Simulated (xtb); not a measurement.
xtb input (GFN2-xTB):

```bash
xtb mol.xyz --gfn 2 --sp --chrg -1 --uhf 1
```
mol.xyz:
```
2

Na    -0.00000000    -0.00000000    -0.90343180
F      0.00000000     0.00000000     1.10419443
```

Output:

```
-----------------------------------------------------------
     |                   =====================                   |
     |                           x T B                           |
     |                   =====================                   |
     |                         S. Grimme                         |
     |          Mulliken Center for Theoretical Chemistry        |
     |                    University of Bonn                     |
      -----------------------------------------------------------

   xtb is free software: you can redistribute it and/or modify it under
   the terms of the GNU Lesser General Public License as published by
   the Free Software Foundation, either version 3 of the License, or
   (at your option) any later version.

   xtb is distributed in the hope that it will be useful,
   but WITHOUT ANY WARRANTY; without even the implied warranty of
   MERCHANTABILITY or FITNESS FOR A PARTICULAR PURPOSE.  See the
   GNU Lesser General Public License for more details.

   Cite this work as:
   * C. Bannwarth, E. Caldeweyher, S. Ehlert, A. Hansen, P. Pracht,
     J. Seibert, S. Spicher, S. Grimme, WIREs Comput. Mol. Sci., 2020, 11,
     e01493. DOI: 10.1002/wcms.1493

   for GFN2-xTB:
   * C. Bannwarth, S. Ehlert and S. Grimme., J. Chem. Theory Comput., 2019,
     15, 1652-1671. DOI: 10.1021/acs.jctc.8b01176
   for GFN1-xTB:
   * S. Grimme, C. Bannwarth, P. Shushkov, J. Chem. Theory Comput., 2017,
     13, 1989-2009. DOI: 10.1021/acs.jctc.7b00118
   for GFN0-xTB:
   * P. Pracht, E. Caldeweyher, S. Ehlert, S. Grimme, ChemRxiv, 2019, preprint.
     DOI: 10.26434/chemrxiv.8326202.v1
   for GFN-FF:
   * S. Spicher and S. Grimme, Angew. Chem. Int. Ed., 2020, 59, 15665-15673.
     DOI: 10.1002/anie.202004239

   for ALPB and GBSA implicit solvation:
   * S. Ehlert, M. Stahn, S. Spicher, S. Grimme, J. Chem. Theory Comput.,
     2021, 17, 4250-4261. DOI: 10.1021/acs.jctc.1c00471

   for ddCOSMO and CPCM-X implicit solvation:
   * M. Stahn, S. Ehlert, S. Grimme, J. Phys. Chem. A,
     2023, XX, XXXX-XXXX. DOI: 10.1021/acs.jpca.3c04382

   for DFT-D4:
   * E. Caldeweyher, C. Bannwarth and S. Grimme, J. Chem. Phys., 2017,
     147, 034112. DOI: 10.1063/1.4993215
   * E. Caldeweyher, S. Ehlert, A. Hansen, H. Neugebauer, S. Spicher,
     C. Bannwarth and S. Grimme, J. Chem. Phys., 2019, 150, 154122.
     DOI: 10.1063/1.5090222
   * E. Caldeweyher, J.-M. Mewes, S. Ehlert and S. Grimme, Phys. Chem. Chem. Phys.
     2020, 22, 8499-8512. DOI: 10.1039/D0CP00502A

   for sTDA-xTB:
   * S. Grimme and C. Bannwarth, J. Chem. Phys., 2016, 145, 054103.
     DOI: 10.1063/1.4959605

   in the mass-spec context:
   * V. Asgeirsson, C. Bauer and S. Grimme, Chem. Sci., 2017, 8, 4879.
     DOI: 10.1039/c7sc00601b
   * J. Koopman and S. Grimme, ACS Omega 2019, 4, 12, 15120-15133.
     DOI: 10.1021/acsomega.9b02011

   for metadynamics refer to:
   * S. Grimme, J. Chem. Theory Comput., 2019, 155, 2847-2862
     DOI: 10.1021/acs.jctc.9b00143

   for SPH calculations refer to:
   * S. Spicher and S. Grimme, J. Chem. Theory Comput., 2021, 17, 1701-1714
     DOI: 10.1021/acs.jctc.0c01306

   for ONIOM refer to:
   * C. Plett, A. Katbashev, S. Ehlert, S. Grimme, M. Bursch,
     Phys. Chem. Chem. Phys., 2023, 25, 17860-17868. DOI: 10.1039/D3CP02178E

   for DIPRO refer to:
   * J. Kohn, N. Gildemeister, S. Grimme, D. Fazzi, A. Hansen,
     J. Chem. Phys., 2023, just accepted.

   for PTB refer to:
   * S. Grimme, M. Mueller, A. Hansen, J. Chem. Phys., 2023, 158, 124111.
     DOI: 10.1063/5.0137838

   with help from (in alphabetical order)
   P. Atkinson, C. Bannwarth, F. Bohle, G. Brandenburg, E. Caldeweyher
   M. Checinski, S. Dohm, S. Ehlert, S. Ehrlich, I. Gerasimov, C. Hölzer
   A. Katbashev, J. Kohn, J. Koopman, C. Lavigne, S. Lehtola, F. März, M. Müller,
   F. Musil, H. Neugebauer, J. Pisarek, C. Plett, P. Pracht, F. Pultar,
   J. Seibert, P. Shushkov, S. Spicher, M. Stahn, M. Steiner, T. Strunk,
   J. Stückrath, T. Rose, and J. Unsleber

   ID    Z sym.   atoms
    1   11 Na     1
    2    9 F      2

           -------------------------------------------------
          |                Calculation Setup                |
           -------------------------------------------------

           -------------------------------------------------
          |                 G F N 2 - x T B                 |
           -------------------------------------------------

        Reference                      10.1021/acs.jctc.8b01176
      * Hamiltonian:
        H0-scaling (s, p, d)           1.850000    2.230000    2.230000
        zeta-weighting                 0.500000
      * Dispersion:
        s8                             2.700000
        a1                             0.520000
        a2                             5.000000
        s9                             5.000000
      * Repulsion:
        kExp                           1.500000    1.000000
        rExp                           1.000000
      * Coulomb:
        alpha                          2.000000
        third order                    shell-resolved
        anisotropic                    true
        a3                             3.000000
        a5                             4.000000
        cn-shift                       1.200000
        cn-exp                         4.000000
        max-rad                        5.000000

          ...................................................
          :                      SETUP                      :
          :.................................................:
          :  # basis functions                   8          :
          :  # atomic orbitals                   8          :
          :  # shells                            4          :
          :  # electrons                         9          :
          :  max. iterations                   250          :
          :  Hamiltonian                  GFN2-xTB          :
          :  restarted?                      false          :
          :  GBSA solvation                  false          :
          :  PC potential                    false          :
          :  electronic temp.          300.0000000     K    :
          :  accuracy                    1.0000000          :
          :  -> integral cutoff          0.2500000E+02      :
          :  -> integral neglect         0.1000000E-07      :
          :  -> SCF convergence          0.1000000E-05 Eh   :
          :  -> wf. convergence          0.1000000E-03 e    :
          :  Broyden damping             0.4000000          :
          :  net charge                         -1          :
          :  unpaired electrons                  1          :
          ...................................................

 iter      E             dE          RMSdq      gap      omega  full diag
   1     -4.6635248 -0.466352E+01  0.296E+01    2.20       0.0  T
   2     -5.0879905 -0.424466E+00  0.119E+01    2.51       1.0  T
   3     -5.0901897 -0.219919E-02  0.758E+00    2.35       1.0  T
   4     -5.0904253 -0.235652E-03  0.144E+00    2.19       1.0  T
   5     -5.0906732 -0.247849E-03  0.353E-01    2.19       1.0  T
   6     -5.0906827 -0.950208E-05  0.616E-02    2.18       1.1  T
   7     -5.0906827 -0.320671E-07  0.923E-03    2.18       7.7  T
   8     -5.0906827 -0.504707E-10  0.152E-03    2.18      46.6  T
   9     -5.0906827 -0.666409E-10  0.299E-04    2.18     236.8  T
  10     -5.0906827 -0.170530E-11  0.803E-06    2.18    8801.5  T

   *** convergence criteria satisfied after 10 iterations ***

         #    Occupation            Energy/Eh            Energy/eV
      -------------------------------------------------------------
         1        2.0000           -0.3567572              -9.7079
         2        2.0000           -0.0860946              -2.3428
         3        2.0000           -0.0860946              -2.3428
         4        2.0000           -0.0846387              -2.3031
         5        1.0000            0.0819988               2.2313 (HOMO)
         6                          0.1622445               4.4149 (LUMO)
         7                          0.1622445               4.4149
         8                          0.3805976              10.3566
      -------------------------------------------------------------
                  HL-Gap            0.0802458 Eh            2.1836 eV
             Fermi-level            0.0604008 Eh            1.6436 eV

 SCC (total)                   0 d,  0 h,  0 min,  0.002 sec
 SCC setup                      ...        0 min,  0.000 sec (  4.811%)
 Dispersion                     ...        0 min,  0.000 sec (  1.940%)
 classical contributions        ...        0 min,  0.000 sec (  1.144%)
 integral evaluation            ...        0 min,  0.000 sec ( 10.661%)
 iterations                     ...        0 min,  0.002 sec ( 60.771%)
 molecular gradient             ...        0 min,  0.000 sec ( 11.118%)
 printout                       ...        0 min,  0.000 sec (  8.677%)

         :::::::::::::::::::::::::::::::::::::::::::::::::::::
         ::                     SUMMARY                     ::
         :::::::::::::::::::::::::::::::::::::::::::::::::::::
         :: total energy              -5.089069206546 Eh    ::
         :: gradient norm              0.020212224212 Eh/a0 ::
         :: HOMO-LUMO gap              2.183598673743 eV    ::
         ::.................................................::
         :: SCC energy                -5.090682689524 Eh    ::
         :: -> isotropic ES            0.236562556291 Eh    ::
         :: -> anisotropic ES         -0.004870877856 Eh    ::
         :: -> anisotropic XC          0.001851585110 Eh    ::
         :: -> dispersion             -0.000225799479 Eh    ::
         :: repulsion energy           0.001613482978 Eh    ::
         :: add. restraining           0.000000000000 Eh    ::
         :: total charge              -1.000000000000 e     ::
         :::::::::::::::::::::::::::::::::::::::::::::::::::::

           -------------------------------------------------
          |                Property Printout                |
           -------------------------------------------------

    * Orbital Energies and Occupations

         #    Occupation            Energy/Eh            Energy/eV
      -------------------------------------------------------------
         1        2.0000           -0.3567572              -9.7079
         2        2.0000           -0.0860946              -2.3428
         3        2.0000           -0.0860946              -2.3428
         4        2.0000           -0.0846387              -2.3031
         5        1.0000            0.0819988               2.2313 (HOMO)
         6                          0.1622445               4.4149 (LUMO)
         7                          0.1622445               4.4149
         8                          0.3805976              10.3566
      -------------------------------------------------------------
                  HL-Gap            0.0802458 Eh            2.1836 eV
             Fermi-level            0.0604008 Eh            1.6436 eV

     #   Z          covCN         q      C6AA      α(0)
     1  11 Na       0.597    -0.164   184.048    49.385
     2   9 F        0.597    -0.836    20.501     5.340

 Mol. C6AA /au·bohr⁶  :        270.324156
 Mol. C8AA /au·bohr⁸  :      27402.908835
 Mol. α(0) /au        :         54.724750

Wiberg/Mayer (AO) data.
largest (>0.10) Wiberg bond orders for each atom

 ---------------------------------------------------------------------------
     #   Z sym  total        # sym  WBO       # sym  WBO       # sym  WBO
 ---------------------------------------------------------------------------
     1  11 Na   0.317 --     2 F    0.317
     2   9 F    0.317 --     1 Na   0.317
 ---------------------------------------------------------------------------
Note: The following floating-point exceptions are signalling: IEEE_DENORMAL
normal termination of xtb

Topologies differ in total number of bonds
Writing topology from bond orders to xtbtopo.mol

molecular dipole:
                 x           y           z       tot (Debye)
 q only:        0.000       0.000      -1.463
   full:       -0.000      -0.000      -0.244       0.621
molecular quadrupole (traceless):
                xx          xy          yy          xz          yz          zz
 q only:        2.059       0.000       2.059       0.000       0.000      -4.117
  q+dip:        4.181       0.000       4.181       0.000       0.000      -8.362
   full:        5.423      -0.000       5.423      -0.000       0.000     -10.846

           -------------------------------------------------
          | TOTAL ENERGY               -5.089069206546 Eh   |
          | GRADIENT NORM               0.020212224212 Eh/α |
          | HOMO-LUMO GAP               2.183598673743 eV   |
           -------------------------------------------------

------------------------------------------------------------------------
------------------------------------------------------------------------
 total:
 SCF:
```
